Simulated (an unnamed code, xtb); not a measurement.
One start, two levels: C4H4B2 (intended: SMILES b1cbccc1), flat 2D drawing with 0.05 A of noise.

```xyz
10

B      1.2889    -0.9451     0.3778
C      0.1007    -1.3296     1.2379
B     -1.1317    -0.5556     1.0239
C     -1.2790     0.5945     0.0380
C     -0.0870     0.9215    -0.8668
C      1.2063     0.2065    -0.7053
H      0.1205    -2.1268     1.8705
H     -2.1548     1.1067    -0.1678
H     -0.0991     1.7426    -1.5066
H      2.0354     0.3854    -1.3016
```
Charge 0, spin multiplicity 1.

With GFN2-xTB (xtb) the first stationary point (minimum) lies 1.70 eV below the start; the intended bonds are there; point group C2v.

Task: What does PBE0-D3(BJ)/def2-TZVP, restricted as run in the unnamed code give from the same start?

Result: The same connectivity: the first stationary point (minimum) lies 2.60 eV below the start; the intended bonds are there; point group C2v.
Bonds (Å): B1–C2 1.439, B1–C6 1.442, C2–B3 1.439, C2–H7 1.076, B3–C4 1.442, C4–C5 1.411, C4–H8 1.077, C5–C6 1.411, C5–H9 1.090, C6–H10 1.077; angles (°): C2–B1–C6 145.0, B1–C2–B3 89.9, B1–C2–H7 135.1, B3–C2–H7 135.1, C2–B3–C4 145.0, B3–C4–C5 106.3, B3–C4–H8 133.0, C5–C4–H8 120.7, C4–C5–C6 127.5, C4–C5–H9 116.2, C6–C5–H9 116.2, B1–C6–C5 106.3, B1–C6–H10 133.0, C5–C6–H10 120.7.  Bonds are judged by distance (1.2 times the sum of covalent radii, 1.32 for bridging hydrogen, 1.5 where pieces are held stiffly; atoms across a flat four-ring of two O, N, S or halogen bridges, and doubly bridged s-block atoms, are not joined).
